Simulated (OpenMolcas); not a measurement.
Cu2+ (d9) in a complex was computed by CASSCF with the d shell active (OpenMolcas, ANO-RCC-VDZP on the metal). Its lowest spin-free states, and all those of the highest spin:

```tsv
2S+1	Degeneracy	E (cm-1)
2	3	0.0
2	2	4649
```

**Question.** Is the site octahedral, tetrahedral or cube-like, axial, or of lower symmetry?

**Answer.** The states with 2S+1 = 2 have orbital degeneracies 3, 2. Threefold states need a cubic site. For d9 at this spin an octahedron puts the twofold E below the threefold T2 and a tetrahedron or cube puts the threefold T2 below the twofold E, so the site is a tetrahedron or a cube, which this pattern cannot tell apart. The first gap at this spin, 4650 cm-1, is |10Dq| in ligand-field theory. The run had Cu2+ with 4 ligands (cyanide (C-bound)) in tetrahedral coordination (Td) at 1.95 Å. A charge of +0.5 e stands 3.2 Å behind each ligand. Ligand basis ANO-RCC-VDZP.

An orbital triplet at a regular site is open to Jahn-Teller coupling, which can distort the site and quench the lowest spin-orbit gaps and is left out. Ligand-to-metal charge-transfer states are missing. No π* orbital is active, which lowers the field, and the bond length is a model value, so 10Dq can be off either way by tens of per cent, and charge-transfer states below the high d-d states are missing. No measured value stands beside these numbers; the geometry is a model, was not optimised and need not be the one that this ion takes.

Cost: the OpenMolcas run behind this (9 atoms in its input) took 21 s of wall time on one thread of Arm Neoverse V1. Launch command: `OMP_NUM_THREADS=1 MOLCAS_MEM=2457 MOLCAS_PROJECT=a pymolcas a.inp > a.log`. The host was shared with other jobs.
